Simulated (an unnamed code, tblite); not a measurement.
Removing and adding an electron: Cu(hfac)(C2Me2) (C₉H₇CuF₆O₂). The state is a singlet with charge 0. Geometry: PBE-D4/def2-SVP. The unnamed code, gas phase; energy differences of separate SCF runs; the oxidised species was run as a doublet alone; the reduced species was run as a doublet alone.

```xyz
25

Cu   -0.3532    0.7526   -0.1292
O    -0.6590   -1.0076   -0.9350
C     0.0102   -2.0264   -0.5819
C    -0.3775   -3.3078   -1.3526
F    -1.7095   -3.5022   -1.2959
F     0.2265   -4.4149   -0.8664
F    -0.0282   -3.1826   -2.6514
C     1.0409   -2.1096    0.3769
C     1.5192   -0.9940    1.0952
C     2.7095   -1.2047    2.0577
F     2.4743   -0.6006    3.2373
F     3.8267   -0.6618    1.5245
F     2.9601   -2.5109    2.2992
O     1.1217    0.2100    1.0410
H     1.5028   -3.0852    0.5619
C    -1.6041    2.1143   -0.8046
C    -2.6654    1.9075   -1.8020
C    -0.8375    2.6556    0.0454
C    -0.2068    3.6552    0.9216
H    -3.3703    1.1156   -1.4778
H    -3.2388    2.8439   -1.9637
H    -2.2426    1.5834   -2.7744
H    -0.7558    4.6187    0.8743
H     0.8457    3.8390    0.6243
H    -0.1890    3.3124    1.9755
```

The xTB rows come from tblite. LC-ωPBE has ω = 0.4 bohr⁻¹. Single mean-field runs in def2-TZVP are fitted with def2-universal-jkfit. HOMO above LUMO, or a gap near zero within one spin, warns that the state may not be the lowest or that an electron is smeared out.

**Question.** Estimate orbital energies and vertical ionisation energies and electron affinities at: GFN1-xTB; GFN2-xTB; PBE-D4/def2-TZVP; PBE0-D4/def2-TZVP; LC-ωPBE/def2-TZVP.

**Answer.** 
```csv
level,−HOMO (eV),vertical IE (eV),−LUMO (eV),vertical EA (eV),HOMO–LUMO gap (eV),IE − EA (eV),remarks
GFN1-xTB,11.26,13.72,9.52,6.58,1.74,7.14,–
GFN2-xTB,10.60,13.51,9.04,6.03,1.56,7.48,–
PBE-D4/def2-TZVP,5.81,8.35,3.22,0.69,2.59,7.66,"HOMO above zero (-1 doublet), gap within one spin near zero (+1 doublet)"
PBE0-D4/def2-TZVP,7.21,8.74,2.41,0.80,4.80,7.93,HOMO above zero (-1 doublet)
LC-ωPBE/def2-TZVP,9.73,9.14,0.28,0.96,9.44,8.18,–
```

   A HOMO above zero means that the electron is unbound at that level or that self-interaction error raises the level; the energy of removing that electron tells which. Raw xTB energy differences between charge states are shifted by several eV; the methods need an empirical correction for them. Sets without diffuse functions give affinities that are too small.

Wall-clock times with 25 atoms in the input: PBE-D4/def2-TZVP single point in the unnamed code (3 runs), 3.1 to 5.5 s each on one NVIDIA H100 GPU, with 2 threads; PBE0-D4/def2-TZVP single point in the unnamed code (3 runs), 4.1 to 8 s each on one NVIDIA H100 GPU, with 2 threads; LC-wPBE/def2-TZVP single point in the unnamed code (3 runs), 4.8 to 7 s each on one NVIDIA H100 GPU, with 2 threads. They ran on 2 threads of AMD EPYC 7R13, plus one NVIDIA H100 GPU. The times give a sense of scale, and aren't a controlled comparison. The hosts and some GPUs were shared with other jobs. The unnamed code was a development build.
